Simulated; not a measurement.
The cluster GeC₄⁺, relaxed as a doublet with UKS B3LYP-D4/def2-SVP, starting from the GFN1-xTB geometry. Force threshold 0.02 eV/Å.

Another isomer (doublet) lies 1.46 eV lower at PBE0-D4/def2-TZVP; other spin states weren't run for this one.

Start:

Cartesian coordinates in Å:
```
Ge 1.784 -1.721 -0.066
C 0.033 0.942 -0.291
C -1.294 1.259 0.064
C 0.407 -0.400 -0.025
C -0.931 -0.079 0.318
```

```tsv
step	energy (eV)	largest force component (eV/Å)	SCF passes
1	-60640.1834	0.739	28
2 (rejected)	-60640.0898	1.204	31
3	-60640.2673	0.413	27
4	-60640.2726	0.258	28
5	-60640.2743	0.081	30
6 (rejected)	-60640.2622	0.285	28
7	-60640.2747	0.017	23
```

Force components are those of the run's own axes.

End:

Cartesian coordinates in Å:
```
Ge 1.805 -1.725 -0.041
C 0.004 0.920 -0.341
C -1.279 1.291 0.143
C 0.413 -0.402 -0.019
C -0.943 -0.084 0.258
```

By distances, no bond broke or formed. The bond that changes most is C2–C5, from 1.53 to 1.51 Å (atoms count from 1).

No frequencies were taken in this run, so the end may be a saddle point.

Run time 5.5 s (4 threads of Intel Xeon 6975P-C on a shared host).
